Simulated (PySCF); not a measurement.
Species: C3H6O2Si.
Numbering: `[CH2:1]=[CH:2][SiH2:3][C:4](=[O:5])[OH:6]` (hydrogens: H7, H8 on C1; H9 on C2; H10, H11 on Si3; H12 on O6)

Geometry (PBE0-D3(BJ)/def2-SVP, Å), atoms numbered from 1 in this order:
```xyz
12
C3H6O2Si angstrom
C      2.401   -0.084   -0.777
C      1.421   -0.484    0.041
Si     0.042    0.630    0.605
C     -1.623   -0.278    0.247
O     -1.704   -1.459    0.026
O     -2.699    0.520    0.300
H      2.450    0.940   -1.166
H      3.200   -0.760   -1.099
H      1.415   -1.525    0.388
H      0.090    1.938   -0.111
H      0.063    0.868    2.081
H     -3.475   -0.044    0.133
```

Computed, not measured: core-valence-separated Tamm–Dancoff BHandHLYP/aug-pcX-1 (pcseg-1 on H, def2-SVPD on Si) in PySCF, non-relativistic, gas phase, PBE0-D3(BJ)/def2-SVP geometry. The energies are unshifted.

The lowest roots of each edge with f over 0.003 (five at most, numbered afresh; weaker and dark ones are left out), with transition dipoles (au) in the frame of the coordinates:

```
root  edge  E (eV)       f       μx       μy       μz
   1     C  282.17  0.0512  -0.0477  -0.0231  -0.0678
   2     C  282.25  0.0671   0.0541   0.0274   0.0777
   3     C  284.42  0.0816  -0.0094  -0.0194   0.1060
   4     C  285.74  0.0057   0.0216   0.0079  -0.0169
   5     C  286.07  0.0149  -0.0083   0.0400  -0.0214
   6     O  529.14  0.0450   0.0045   0.0104  -0.0578
   7     O  532.66  0.0194  -0.0033  -0.0064   0.0378
   8     O  533.33  0.0260  -0.0395  -0.0195  -0.0067
   9     O  533.37  0.0062   0.0208   0.0058   0.0024
  10     O  534.06  0.0042  -0.0168  -0.0047  -0.0037
```

**Question.** Molecules are fixed in this frame and the field points along y. What effective strengths 3 f cos²θ do the roots have (θ between field and μ)?

**Answer.** root 1 (C2): 0.011, root 2 (C1): 0.016, root 3 (C4): 0.008, root 4 (C2): 0.001, root 5 (C2): 0.034, root 6 (O5): 0.004, root 7 (O6): 0.002, root 8 (O6): 0.015, root 9 (O5): 0.001, root 10 (O5): 0.001. Root 5 is the strongest. Averaged over all orientations cos²θ is 1/3, which gives f back.

One conformer stands for the species.

Timing: the PySCF run behind this (12 atoms in its input) took 10 s of wall time on one thread (processor not recorded).
